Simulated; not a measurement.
Reactions of `[CH3][Ta]([F])([F])=[S]`.

Isolated molecules relaxed with PBE0-D4/def2-TZVP; ΔE leaves out vibrations. CBS: MP2 limit from def2 TZ/QZ plus the TZ coupled-cluster correction, frozen cores. This one scheme is used for every species. DFT in def2-TZVPP. B3LYP here is the variant with VWN-RPA as its local correlation; programs differ in this. def2 core potentials past Kr. For Ta outer-core shells are correlated without core-valence functions, which leaves a few kJ/mol of doubt a bond. One conformer a species, not always the lowest.

```json
{"reaction": "`[CH3][Ta]([F])([F])=[S]` + H₂O → `[CH3][Ta]([OH])([F])=[S]` + H–F", "CCSD(T)/CBS(def2) (kcal/mol)": "4.9"}
{"reaction": "`[CH3][Ta]([F])([F])=[S]` + `O[Si]Cl` → `[CH3][Ta]([OH])([F])=[S]` + `F[Si]Cl`", "CCSD(T)/CBS(def2) (kcal/mol)": "-1.3"}
{"reaction": "`[CH3][Ta]([F])([F])=[S]` + `COC(O)(F)F` → `[F][Ta]([F])([F])=[S]` + `COC(C)(O)F`", "CCSD(T)/CBS(def2) (kcal/mol)": "?"}
{"reaction": "`[CH3][Ta]([F])([F])=[S]` + HCl → `[CH3][Ta]([F])(=[S])[Cl]` + H–F", "CCSD(T)/CBS(def2) (kcal/mol)": "1.1"}
{"reaction": "`[CH3][Ta]([F])([F])=[S]` + H–F → `[F][Ta]([F])([F])=[S]` + CH₄", "CCSD(T)/CBS(def2) (kcal/mol)": "-39.3"}
```

(1) Fill in the missing values. (Best estimate.)

Largest T1 diagnostic: 0.020, for `[F][Ta]([F])([F])=[S]`.

Answers

(1) The program gave: `[CH3][Ta]([F])([F])=[S]` + `COC(O)(F)F` → `[F][Ta]([F])([F])=[S]` + `COC(C)(O)F`: -39.3 kcal/mol.

Wall times of runs on species here (2 to 13 atoms): PBE0-D4/def2-TZVPP single point (12 runs), 0.15 to 6.5 s each on 2 to 4 threads, plus one NVIDIA H100 GPU for one of the runs; PBE0-D4/def2-TZVP vibrational analysis (11 runs), 0.8 s to 16 min each on 2 to 4 threads. They ran on various AMD EPYC and Arm Neoverse processors (where recorded). Some hosts and some GPUs were shared, so the times are rough. The program was a development build.
